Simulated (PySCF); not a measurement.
Radial density of U⁸²⁺ (uranium, charge +82)

M06, [Ne], closed-shell 1S. Calculation: PySCF 2.14, in an even-tempered Gaussian basis (17 s from 70 bohr⁻², ratio 2.2; 10 p from 91 bohr⁻², ratio 2.2; 5 d from 350 bohr⁻², ratio 2.4; 5 f from 520 bohr⁻², ratio 2.4; 4 g from 780 bohr⁻², ratio 2.4); the non-relativistic Hamiltonian (point nucleus).

| r (bohr) | 4πr²ρ (e/bohr) |
| --- | --- |
| 0.000279 | 0.5086 |
| 0.000469 | 1.390 |
| 0.000790 | 3.707 |
| 0.00133 | 9.501 |
| 0.00223 | 22.76 |
| 0.00376 | 48.71 |
| 0.00632 | 86.36 |
| 0.0106 | 113.7 |
| 0.0179 | 104.2 |
| 0.0301 | 104.8 |
| 0.0506 | 132.4 |
| 0.0851 | 59.14 |
| 0.143 | 3.332 |
| 0.241 | 0.007126 |

A non-relativistic calculation at this Z misses sizeable relativistic shifts. Spin-orbit coupling, which splits the p, d and f shells strongly at this Z, is absent.
